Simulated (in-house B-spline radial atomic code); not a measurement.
## Ionising Th IV (Th3+) with different functionals

Computed with a radial B-spline atomic code at the basis-set limit: four-component Dirac-Coulomb Hamiltonian, Fermi nucleus of rms radius 5.7848 fm, spin-restricted, spherical fractional occupations for the functionals. The ionisation energy is the difference of two self-consistent energies, [Rn] 5f1 → [Xe] 4f14 5d10 6s2 6p6, without Breit or QED terms; ε is the level of the shell that loses the electron (mean over j). The electron is taken from both j subshells in proportion to 2j + 1, so the result is a j average, not the step between ground levels.

Hybrids are left out here: with spherical fractional occupations of an open shell their exact exchange keeps a self-interaction that integer-occupation calculations don't have.

```tsv
method	rung	ΔSCF (eV)	-ε(5f) (eV)
LDA VWN5	LDA	29.31	22.78
relativistic LDA	LDA	29.46	22.91
LDA PW92	LDA	29.30	22.77
LDA exchange-only	LDA	27.67	21.20
PBE	GGA	29.04	22.52
PBEsol	GGA	29.09	22.56
BLYP	GGA	28.83	22.33
RPBE	GGA	29.00	22.48
PW91	GGA	29.11	22.59
BP86	GGA	29.14	22.61
AM05	GGA	29.10	22.56
OLYP	GGA	29.26	22.69
```

Question: How do they compare with the NIST value?

Answer: NIST lists 28.65 eV ± 0.025 (measured, ground level to ground level). Errors run from -0.98 to +0.81 eV; BLYP is closest (+0.18 eV), but part of that can be cancellation, since the calculations leave out Breit-QED terms, spin polarisation, the choice among j levels, multiplet and fine-structure energies.

Run times: 12 timed runs behind this took 4 to 4.5 s of wall time each (median 4.1 s), on one thread (processor not recorded).
